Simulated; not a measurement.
Frontier orbitals of C2H3Cl3GaN, SMILES `CC#[N+][Ga-]([Cl])([Cl])[Cl]`.

Cartesian coordinates in Å:
```
C 0.788 1.012 1.873
C 0.291 0.367 0.685
N -0.103 -0.143 -0.258
Ga -0.827 -1.060 -1.963
Cl -0.573 0.522 -3.394
Cl -2.839 -1.494 -1.348
Cl 0.520 -2.727 -2.115
H 1.879 0.977 1.877
H 0.458 2.051 1.889
H 0.406 0.495 2.754
```

The species carries charge 0 and has multiplicity 1. Correlated methods include outer-core shells of Ga, which these sets cover unevenly. Scalar relativity is left out up to krypton. Geometry: relaxed with PBE0-D4/def2-TZVP. Basis def2-TZVPP.

```
             functional  HOMO (eV)  LUMO (eV)  gap (eV)
                    PBE      -6.86      -2.30      4.56
                   PBE0      -8.29      -1.24      7.05
                  B3LYP      -7.98      -1.50      6.48
                r2SCANh      -7.75      -1.69      6.06
HSE06 (plane-wave form)      -7.88      -1.63      6.25
                  BHLYP      -9.54      -0.08      9.46
              CAM-B3LYP      -9.65      -0.07      9.58
                LC-ωPBE     -11.13       1.14     12.27
                ωB97M-V     -10.55       0.98     11.53
```

From PBE to PBE0 the HOMO moves by −1.42 eV and the LUMO by +1.06 eV, and with ωB97M-V by −3.69 and +3.28 eV, so the gap grows from 4.56 to 11.53 eV with exact exchange. A positive LUMO is unbound and depends on the basis.

B3LYP here is the variant with VWN-RPA as its local correlation; programs differ in this. LC-ωPBE has ω = 0.4 bohr⁻¹.

Wall-clock times of runs on this molecule (10 atoms): LC-wPBE/def2-TZVPP single point, 1.8 s; PBE0-D4/def2-TZVPP single point, 2.5 s; B97M-V/def2-TZVPP single point, 4.6 s; wB97M-V/def2-TZVPP single point, 7.5 s; PBE0-D4/def2-TZVP relaxation, 18 s; PBE0-D4/def2-TZVP vibrational analysis, 2.4 min. They ran on 4 threads of AMD EPYC 9R45. The hosts were shared, so the times are rough. The program was a development build.
